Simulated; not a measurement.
Question: Charge is removed step by step from the 4d down level of La3+, starting from [Kr] 4d(up 5, down 5) 5s2 5p6. Method: scalar-relativistic Kohn-Sham, SCAN, spin-polarised, spherical densities, finite nucleus; meta-GGA in the generalised Kohn-Sham scheme; Fermi nuclear charge, rms radius 4.855 fm; computed with a radial shooting solver on a logarithmic mesh with Libxc functionals. At the starting occupation the eigenvalue is -128.71 eV. Estimate the energy to remove one whole electron from this level, the eigenvalue at the end, and how far E(n) bends from a straight line.

Answer: Delta-SCF 139.49 eV; final eigenvalue -150.57 eV; the deviation from the straight line is -2.747 eV at 0.5 electron removed, the largest on the grid computed. Slater's transition state (half an electron removed) gives 139.51 eV. Integrating minus the eigenvalue over the occupation (Janak's theorem) gives 139.56 eV. In this scalar-relativistic scheme the density is built from large components alone, so the theorem holds only approximately. The mean slope of the eigenvalue, de/dn, is 21.9 eV per electron.

Time and hardware: 11 timed runs behind this needed 0.2 to 0.23 s of wall time each (median 0.21 s), on one thread (processor not recorded).
